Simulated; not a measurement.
The numbers below are computed, except where a source is named.
Question: Excited configurations of Ac: one electron is placed in a higher orbital outside [Rn] 7s2. The ground configuration is [Rn] 6d1 7s2. Level of theory: scalar-relativistic Kohn-Sham, PBEsol, spin-polarised, spherical densities, finite nucleus; open shells are filled with parallel spins first (spin-orbit coupling, left out, can overturn this in heavy ions); Fermi nuclear charge, rms radius 5.6697 fm (a radial shooting solver on a logarithmic mesh with Libxc functionals). Excitation = E - E(ground); binding = E(ion) - E, where the ion is the core of charge +1; n* = 1/sqrt(2 binding) in atomic units, and the quantum defect is n - n*.

outer orbital  excitation (eV)  binding (eV)     n*  quantum defect  eigenvalue (eV)  <r> (bohr)
6f                       4.300         0.968  3.749           2.251           -0.458       16.23
7d                       3.730         1.538  2.974           4.026           -0.791       11.20
7f                       4.585         0.683  4.464           2.536           -0.389       27.50

Estimate the row for 7p.

Answer: excitation (eV) 1.440; binding (eV) 3.828; n* 1.885; quantum defect 5.115; eigenvalue (eV) -2.130; <r> (bohr) 5.683. The Delta-SCF ionisation energy is 5.268 eV (NIST Atomic Spectra Database: 5.380 eV, measured). Self-interaction in the functional shifts the binding energies and quantum defects, so they are the method's values and not measured ones. Open shells are spherical and high-spin; term and fine-structure splittings are not resolved. Spin-orbit splitting is averaged out at the scalar-relativistic level.

Run times: 6 timed runs behind this took 0.31 to 0.51 s of wall time each (median 0.33 s), on one thread (processor not recorded).
